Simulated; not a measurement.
Cu V, 25 electrons, occupied as [Ar] 3d7. Calculated with a radial shooting solver on a logarithmic mesh with Libxc functionals: Dirac Kohn-Sham, PBE, spin-unpolarised, spherical densities, finite nucleus; open shells are shared between the two j in proportion to 2j + 1; Fermi nuclear charge, rms radius 3.8823 fm.

Normalised radial functions P(r) = r R(r) (large component), r in bohr:

r,2p3/2,3s1/2,3d5/2
0.003528,0.0087,0.1248,0.0000
0.005016,0.0172,0.1683,0.0000
0.007132,0.0335,0.2224,0.0001
0.01022,0.0656,0.2868,0.0003
0.01454,0.1242,0.3514,0.0008
0.02067,0.2293,0.4010,0.0021
0.02963,0.4138,0.4052,0.0057
0.04212,0.7007,0.3202,0.0146
0.0599,1.1074,0.1062,0.0358
0.08585,1.6025,-0.2424,0.0846
0.1221,2.0163,-0.5951,0.1814
0.1736,2.1231,-0.7078,0.3524
0.2488,1.7421,-0.3107,0.6097
0.3538,1.0306,0.5127,0.8899
0.503,0.3926,1.2223,1.0792
0.721,0.0788,1.2575,1.0494
1.025,0.0072,0.7396,0.8009
1.458,0.0002,0.2452,0.4620
2.089,0.0000,0.0378,0.1786
2.971,0.0000,0.0023,0.0399

2p3/2: eigenvalue -982.18 eV, 0 radial nodes, <r> = 0.207 bohr, 90 % of the charge inside 0.339 bohr. 3s1/2: eigenvalue -183.75 eV, 2 radial nodes at r = 0.0677, 0.288 bohr, <r> = 0.699 bohr, 90 % of the charge inside 1.04 bohr. 3d5/2: eigenvalue -70.786 eV, 0 radial nodes, <r> = 0.807 bohr, 90 % of the charge inside 1.34 bohr.

Run time: the calculation behind this took 0.1 s of wall time on one thread (processor not recorded).
